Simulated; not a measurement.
CH$_{4}$AlBrGe. Total charge 0; spin multiplicity 1. The bonds changed during the relaxation, so this is another structure than the one it started from.

```xyz
8

Br    1.966   -0.619   -0.706
C     0.464    0.713   -0.406
Al   -0.544   -0.798   -1.090
Ge   -0.534   -0.063    1.180
H     0.875    1.708   -0.544
H    -1.014   -1.478   -2.430
H    -1.559    1.005    1.618
H     0.346   -0.468    2.378
```

(1) What are the harmonic wavenumbers in cm⁻¹ at PBE0-D4/def2-TZVP (finite differences of forces, unscaled)? (Estimate.)

(2) Is this a minimum?

(3) Give the ideal-gas thermochemistry at 298.15 K and 1 bar (rigid rotor, harmonic oscillator; point group C1, symmetry number 1).

Answers

(1) The program gave: 132, 191, 332, 366, 380, 436, 479, 552, 582, 607, 714, 786, 851, 1011, 1961, 2106, 2123, 3193.

(2) Yes, all 18 modes are real.

(3) Zero-point energy 100.5 kJ/mol; H(298) − E = 119.9 kJ/mol; entropy 345.3 J/(mol·K), of which translation 174.7, rotation 119.1, vibration 51.5; G(298) − E = 17.0 kJ/mol.

Wall times of runs on this molecule (8 atoms): PBE0-D4/def2-TZVP relaxation, 13 s; PBE0-D4/def2-TZVP vibrational analysis, 66 s. They ran on 4 threads of AMD EPYC 9R45. The hosts were shared, and the program was a development build.
